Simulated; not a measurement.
Final energies of [GeH2]+ in kcal/mol relative to the state "doublet", each level at its own relaxed geometry (unnamed code in def2-TZVP; correlated levels with the program's default frozen cores; the program runs unrestricted). A few starts can't show that the lowest structure is among them.

The multiplicity alone is fixed; the levels may sit in different spatial states of the open shells.

CCSD(T) started from a stationary point reached with PBE0/def2-TZVP, and so inherits that basin.

The structure taken as zero, at frozen-core CCSD(T)/def2-TZVP:

```xyz
3

Ge     0.0091    -0.0008     0.5063
H     -0.0144    -1.3446    -0.2551
H      0.0052     1.3454    -0.2511
```
Charge +1, spin multiplicity 2.

| state | ends at CCSD(T) as | PBE | r2SCAN | B3LYP (VWN5) | PBE0 | CCSD(T) |
|---|---|---|---|---|---|---|
| doublet | bonds of the start, bent, 121° (C2v) | 0.0 | 0.0 | 0.0 | 0.0 | 0.0 |
| quartet | bonds of the start, bent, 77° (C2v) | 78.3 | 75.8 | 82.0 | 79.0 | ___ |

Task: Estimate the withheld CCSD(T) energies.

Result: 
- quartet, CCSD(T): 79.9
